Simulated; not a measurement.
`CSSB(O)O` + H₂Te → `OB(O)[TeH]` + `CSS`  (ligand exchange at a B–S bond)

Gas-phase electronic energies from the program, PBE0-D4/def2-TZVP geometries. CBS: MP2 limit from def2 TZ/QZ plus the TZ coupled-cluster correction, frozen cores. Functionals use def2-TZVPP. def2 core potentials past Kr. For Te outer-core shells are correlated without core-valence functions, which leaves a few kJ/mol of doubt a bond. One conformer a species, not always the lowest.

```
             level  ΔE (eV)
       LDA (SPW92)     0.49
        r2SCANh-D4     0.40
           ωB97X-V     0.40
           r2SCANh     0.39
             BHLYP     0.38
           LC-ωPBE     0.39
RPA@PBE/def2-TZVPP     0.38
SCS-MP2/def2-QZVPP     0.33
```

(1) What does CCSD(T)/CBS give? (Best estimate.)

Largest T1 diagnostic among the species: 0.013.

Answers

(1) The program gave: +0.35 eV. The listed levels differ from it by 0.14, 0.05, 0.05, 0.04, 0.03, 0.04, 0.03, -0.02 eV.

At CCSD(T), def2-SVP lies +0.22 eV from the extrapolated value and def2-TZVPP +0.05 eV. From BLYP to BHLYP (50 % exact exchange), in def2-TZVPP and without D4, ΔE moves by +0.04 eV.

CCSD(T)/CBS has its own doubt, a few kJ/mol and more with outer-core shells, so smaller differences from it don't rank the levels.

Wall-clock times of runs on species here (3 to 11 atoms): PBE0-D4/def2-TZVPP single point (4 runs), 0.25 to 4.8 s each; PBE0-D4/def2-TZVP vibrational analysis (4 runs), 1.5 s to 4 min each. They ran on 2 to 4 threads of Arm Neoverse V1 (where recorded). Some hosts were shared, and the program was a development build.
